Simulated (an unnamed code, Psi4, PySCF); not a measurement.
sulfolane (C4H8O2S), singlet, geometry from GFN2-xTB. Base run: MP2/STO-3G run with PySCF.

PySCF was given this input:
```python
from pyscf import gto, scf, mp

mol = gto.Mole()
mol.atom = '''
    O     1.59952733    0.87545052   -0.67687010
    S     0.60214094    0.39875339    0.24138734
    O     0.78650253    0.70464053    1.63338603
    C    -1.06639478    0.92788654   -0.29957718
    C    -1.60702172   -0.31440064   -0.97277248
    C    -1.15076282   -1.51187602   -0.13277313
    C     0.35103521   -1.40161625    0.01280255
    H    -1.61765612    1.19700565    0.59605374
    H    -0.96068093    1.78115244   -0.95933744
    H    -2.69436558   -0.28881279   -1.05393113
    H    -1.18825946   -0.39722459   -1.97751409
    H    -1.44273338   -2.45088175   -0.60455652
    H    -1.61813355   -1.46124186    0.85248222
    H     0.75341325   -1.91841049    0.87624760
    H     0.88478642   -1.68233103   -0.88984786
'''
mol.basis = 'sto-3g'
mol.verbose = 4
mol.build()

mf = scf.RHF(mol)
mf.kernel()

pt = mp.MP2(mf)
pt.kernel()
print('E(MP2) = %.10f' % pt.e_tot)
```

The same geometry, method and basis name were run in the unnamed code and Psi4 and PySCF, at each program's defaults and at the settings that a row names. The base is PySCF at its defaults. Differences at the defaults can come from grids, fitting, cores and function types together.

```tsv
code and settings	ΔE vs base (mEh)	basis functions	E (Eh)	SCF cycles
PySCF, defaults (exact integrals, spherical functions, all electrons correlated)	0.000	47	-695.11159	10
Psi4, defaults (density fitting with its default set, spherical functions, all electrons correlated)	-0.676	47	-695.11226	12
unnamed code, defaults (factorised integrals, spherical functions, frozen core)	3.531	47	-695.10806	-
PySCF, frozen core	3.495	47	-695.10809	10
Psi4, exact integrals, spherical functions, frozen core	3.495	47	-695.10809	12
unnamed code, high accuracy, frozen core	3.495	47	-695.10809	-
```
